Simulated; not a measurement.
The structure below was handed to an optimiser as a first guess. [AlH(OH)]+, start shape: linear at Al, bent at O (Cs).

```xyz
4

Al    -0.2198     0.0000     0.6642
H     -0.2198     0.0000     2.2024
O     -0.2198     0.0000    -1.2283
H      0.6593     0.0000    -1.6383
```
Charge +1, spin multiplicity 1.

Task: Does this structure survive relaxation with frozen-core CCSD(T)/def2-TZVP, restricted, and what comes out?

Result: After 12 energy evaluations the energy has fallen by 20.1 kcal/mol and the intended bonds are there, in a shape that is linear. The end point (C∞v): minimum.

Final geometry:
```xyz
4

Al    -0.1174     0.0000     0.6411
H     -0.3952     0.0000     2.1590
O      0.1701     0.0000    -0.9294
H      0.3424     0.0000    -1.8707
```

Bonds are judged by distance (1.2 times the sum of covalent radii, 1.32 for bridging hydrogen, 1.5 where pieces are held stiffly; atoms across a flat four-ring of two O, N, S or halogen bridges, and doubly bridged s-block atoms, are not joined).
